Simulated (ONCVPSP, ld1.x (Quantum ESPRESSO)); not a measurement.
**Hardness and transferability of assorted potentials**

Generated with ld1.x 7.5 (TM, RRKJ, ultrasoft, PAW), atompaw 4.2 or ONCVPSP 4.0.1. The cutoff is in Ry: for ld1.x and atompaw files where the sum of valence levels is converged to 10 mRy in a Bessel basis, for ONCV files where the hardest occupied wave has 1 mHa per electron of residual kinetic energy. The error is the largest all-electron minus pseudo excitation energy over each file’s own four to seven test configurations (ionisations up to +4, promotions, holes and added fractions of an electron), all of which were solved. The labels leave out finer settings (local radius, basis sizes, second energies), which also bear on the numbers. Spin-polarised tests are not counted. The rows are a selection from randomly drawn settings: files with unsolved tests, undetermined cutoffs or missed reference levels are left out.

A true bound ghost makes a file unfit for plane-wave use even where its test errors are small: the radial tests pick states by their node count and pass the ghost by.

| element | potential | cutoff (Ry) | largest error (meV) | bound ghosts |
| --- | --- | --- | --- | --- |
| O | PAW, LDA (PZ), scalar-relativistic, rc 0.85/1.10 (sp), local smoothed, core correction yes, reference 2s1.75 2p4.25 | 60 | -12 | none |
| Mn | ONCV, PBEsol, scalar-relativistic, rc 1.35/1.20/1.25 (spd), local smoothed, core correction yes, reference 3s2 3p6 3d5 4s2, qcut 7/12.1/13, projectors 2/1/2 | 123 | -12 | none |
| Mo | ONCV, PBEsol, scalar-relativistic, rc 2.10/2.25/1.85 (spd), local smoothed, core correction yes, reference 4s2 4p6 4d5 5s0.5 5p0.5, qcut 6.2/5.9/9.3, projectors 2/2/2 | 41 | -1.7 | none |
| Te | ONCV, PBE, scalar-relativistic, rc 1.10/1.20/1.15 (spd), local smoothed, core correction yes, reference 4s2 4p6 4d10 5s2 5p4, qcut 10.8/13/11.1, projectors 2/2/3 | 103 | -12 | none |
| Hf | ONCV, PBE, scalar-relativistic, rc 2.10/2.10/3.35/0.65 (spdf), local smoothed, core correction yes, reference 4f14 5s2 5p6 5d2.5 6s1.5, qcut 4.9/8.2/4.2/31.7, projectors 2/2/2/2 | 687 | -147 | s, p, d |
| Ir | TM, BP86, scalar-relativistic, rc 1.05/1.95/1.65 (spd), local s, core correction yes, reference 5s2 5p6 5d7 6s0 6p0 | 120 | +301 | none |
| Au | TM, LDA (PZ), scalar-relativistic, rc 2.00/1.35/1.50 (spd), local s, core correction no, reference 5p6 5d10 6s1 6p0 | 100 | -644 | none |
| At | ONCV, revPBE, scalar-relativistic, rc 1.20/1.35/1.55 (spd), local smoothed, core correction no, reference 5s2 5p6 5d10 6s2 6p5, qcut 8.1/8.1/8, projectors 2/2/1 | 70 | -340 | none |

Fill in the row for Cd: ONCV, revPBE, scalar-relativistic, rc 2.50/1.25/1.30 (spd), local smoothed, core correction no, reference 4p6 4d10 5s2, qcut 1.9/12.6/7.2, projectors 2/2/2.

cutoff 180 Ry, largest error -113 meV, bound ghosts: s, d.

Time and hardware: 9 timed runs behind this needed 3 to 8.3 s of wall time each (median 4.5 s), on one thread (processor not recorded).
